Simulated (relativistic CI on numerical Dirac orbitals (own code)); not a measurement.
**Slater and spin-orbit integrals, Lv79+**

These numbers are calculated, not measured: Dirac-Coulomb-Breit CI, KLI orbitals optimised for each configuration, a model potential for QED, unscaled Slater integrals (own radial code, finite nucleus).

Slater integrals F^k, G^k are unscaled and averaged over j, outside the closed core [Ar] 3d10; ζ comes from projecting the Hamiltonian with its Breit term on Σ l·s of the shell.

- 4s²4p⁶4d: ζ(4d) = 627840 cm⁻¹; <r>(4d) = 0.2202, <r^2>(4d) = 0.05571 (bohr units).
- 4s²4p⁶4f: ζ(4f) = 144400 cm⁻¹; <r>(4f) = 0.2, <r^2>(4f) = 0.04495 (bohr units).
- 4s²4p⁵4d²: ζ(4p) = 6.1738e+06, F^2(4d,4d) = 447450, F^4(4d,4d) = 304690, F^2(4p,4d) = 445480, G^1(4p,4d) = 538700, G^3(4p,4d) = 345350, ζ(4d) = 627140 cm⁻¹; <r>(4p) = 0.217, <r^2>(4p) = 0.05398, <r>(4d) = 0.2202, <r^2>(4d) = 0.05571 (bohr units).

(1) Give the Racah parameters of the d shell in 4s²4p⁵4d².

Averages of the first 10 configurations, taken without configuration mixing, which lowers the lowest level and can move excited configurations by several eV; other configurations of the list can lie among them:

```tsv
Configuration	Parity	States	Average energy above the lowest level (eV)
4s²4p⁶4d	even	10	119.1
4s²4p⁶4f	odd	14	609.2
4s²4p⁵4d²	odd	270	949.7
4s²4p⁵4d4f	even	840	1435.3
4s4p⁶4d²	even	90	1966.2
4s4p⁶4d4f	odd	280	2451.7
4s²4p⁶5s	even	2	1723.8
4s²4p⁶5p	odd	6	2186.0
4p⁶4d³	even	120	3823.0
4p⁵4d⁴	odd	1260	4649.0
```

## Answers

(1) B = F²/49 − 5F⁴/441 = 5677 cm⁻¹ and C = 35F⁴/441 = 24182 cm⁻¹.

The calculation behind this took 1.2 s (wall time) on one thread of Intel Xeon 6975P-C (Granite Rapids). The host was shared, so the time is rough.
